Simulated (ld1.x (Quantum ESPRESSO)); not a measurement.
**uranium: RRKJ pseudisation with BLYP, scalar-relativistic reference atom.**

```
Element                 : U (Z = 92)
Generator               : ld1.x (Quantum ESPRESSO) 7.5
Type                    : norm-conserving RRKJ (Kleinman–Bylander form)
Functional              : BLYP
Relativity              : scalar-relativistic
Frozen core             : [Xe] 4f14 5d10
Valence charge          : 14
Reference configuration : 5f3 6s2 6p6 6d1 7s2 7p0
Partial waves           : 6p (bound): rc 2.30 bohr; 6d (bound): rc 5.66 bohr; 5f (bound): rc 1.25 bohr; 6s (bound): rc 1.85 bohr
Local potential         : the s channel
Core correction         : a·sin(br)/r model core inside 1.25 bohr
rho0                    : 0.01
```

Occupied shells without a wave of their own: 7s. They enter only through the test configuration that unscreens the potential, and ld1.x also counts them in the model core charge.

All-electron outer shells of the reference configuration (BLYP, scalar-relativistic, ld1.x):

```csv
shell,level (eV),outermost node (bohr),outermost maximum (bohr)
5p,-206.92,0.41,0.71
5d,-98.69,0.43,0.80
6s,-47.67,0.78,1.35
6p,-23.01,0.89,1.61
7s,-4.10,1.75,3.46
5f,-3.10,0.44,1.07
6d,-2.16,1.07,2.44
7p,-1.04,2.22,5.09
```

Estimate the cutoffs (Ry, on a coarse ladder) from which the occupation-weighted sum of valence levels, in a spherical-Bessel basis at the reference potential, stays within 10 and 1 mRy of its value at 400 Ry.

100 Ry and 110 Ry.

What does a ghost test show?

No extra level below or beside the all-electron valence levels (p, d, f, s tested).

Which valence shell sets the plane-wave cutoff?

5f: its level needs 110 Ry to come within 1 mRy, against 70 Ry for 6s.

No test is counted, since the test run did not reproduce the reference configuration.

ld1.x takes every shell without a wave as core, so the model core holds the 7s electrons as well and exchange and correlation see them twice. This cancels in the reference configuration, but the file is broken for other ones, and its errors say nothing about a proper core correction.

Cost: the run behind this needed 4.5 s of wall time on one thread (processor not recorded).
